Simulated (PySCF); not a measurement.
CH8GaN, neutral, multiplicity 1. Atoms are numbered in the order given.

```xyz
11

Ga    -0.4832     0.1329     0.0000
H     -1.2659    -0.1221     1.3595
H     -1.2659    -0.1221    -1.3595
C      1.0031     1.4725     0.0000
H      0.5913     2.4956     0.0000
H      1.6429     1.3823    -0.8942
H      1.6429     1.3823     0.8942
N      0.7018    -1.7038     0.0000
H      1.3020    -1.7575    -0.8251
H      0.0997    -2.5291     0.0000
H      1.3020    -1.7575     0.8251
```

Coordinates come from a B3LYP-D3(BJ)/def2-SVP optimisation. The structure was generated by enumeration; whether it is a known compound was not checked.

Calculation: PBE/pcSseg-1 run with PySCF.

GIAO shieldings, no solvent; atoms alike by connectivity are averaged. δ = σ(ref) − σ: ¹H against TMS (σ = 31.49 ppm); ¹³C against TMS (σ = 182.0 ppm); ¹⁵N against NH3 (σ = 267.0 ppm), references at their B3LYP-D3(BJ)/def2-TZVP geometries, non-relativistic.

```csv
nucleus,atoms,count,δ (ppm)
¹H,"H2, H3",2,4.99
¹H,"H9, H10, H11",3,1.69
¹H,"H5, H6, H7",3,0.02
¹³C,C4,1,-5.2
¹⁵N,N8,1,33.4
```
